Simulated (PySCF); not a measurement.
Start geometry of `[H][Ga]([H])([H])<-[O]1CCCC1` (Ga(THF)H3) from GFN2-xTB (Å):
```
atom  x, y, z in Å
Ga1    0.2838    0.2668   -2.3398
O2     0.3894    0.7323   -0.3369
C3     1.1520   -0.1857    0.3708
C4     0.3513   -1.0018    1.2555
C5    -1.1264   -0.3765    0.9929
C6    -0.7452    1.0265    0.4679
H7     1.9548    0.3770    1.0131
H8     1.8089   -0.7614   -0.3503
H9     0.2448   -2.0398    1.0292
H10    0.5293   -0.9528    2.3457
H11   -1.6962   -0.9143    0.2857
H12   -1.7043   -0.2893    1.9468
H13   -1.5803    1.4977   -0.1887
H14   -0.5022    1.7124    1.3012
H15    1.7093    0.4501   -2.7072
H16   -0.7551    1.5299   -2.6950
H17   -0.3424   -1.0717   -2.3305
```

What comes out of this run: PBE0-D3(BJ)/def2-SVP geometry optimisation, gas phase (PySCF)?

```
atom  x, y, z in Å
Ga1    0.208    0.364   -2.397
O2     0.425    0.739   -0.314
C3     1.233   -0.183    0.427
C4     0.262   -1.010    1.284
C5    -1.111   -0.365    1.030
C6    -0.749    0.993    0.457
H7     1.939    0.397    1.044
H8     1.808   -0.772   -0.299
H9     0.266   -2.069    0.994
H10    0.543   -0.956    2.346
H11   -1.674   -0.941    0.281
H12   -1.728   -0.290    1.936
H13   -1.500    1.432   -0.213
H14   -0.500    1.725    1.246
H15    1.729    0.498   -2.794
H16   -0.800    1.540   -2.704
H17   -0.382   -1.104   -2.262
```

The energy falls by 20.8 kcal/mol over 7 energy and gradient evaluations, the largest force component goes from 0.1078 to 2.8e-04 Eh/bohr, and the atoms move by 0.070 Å rms after alignment. The bond that changes most is Ga1–H17 (ends: gallium bonded to O and 3 H; hydrogen on gallium), which lengthens by 0.110 Å. Bonds longer at the end by more than 0.005 Å: 8 of 17; shorter: 8. Among the angles that change most is C3–C4–H10, from 119.3° to 110.5°. Among the dihedrals that turn most is H8–C3–C4–H9, from -14° to -3°. Rotational constants go from 4875, 1331, 1233 to 4866, 1269, 1182 MHz. The orientation of the end geometry is arbitrary; only internal coordinates are fixed.

The run used 157 basis functions and 43 SCF cycles in all.

PBE0-D3(BJ)/def2-SVP frequencies: not computed here. The numbers are those of one conformer.

The PBE0-D3(BJ)/def2-SVP geometry optimisation behind this (17 atoms in its input) took 3.3 min on one thread of Intel Xeon at 2.5 GHz, with a peak memory of 0.73 GiB. The host was shared, so the time is rough.
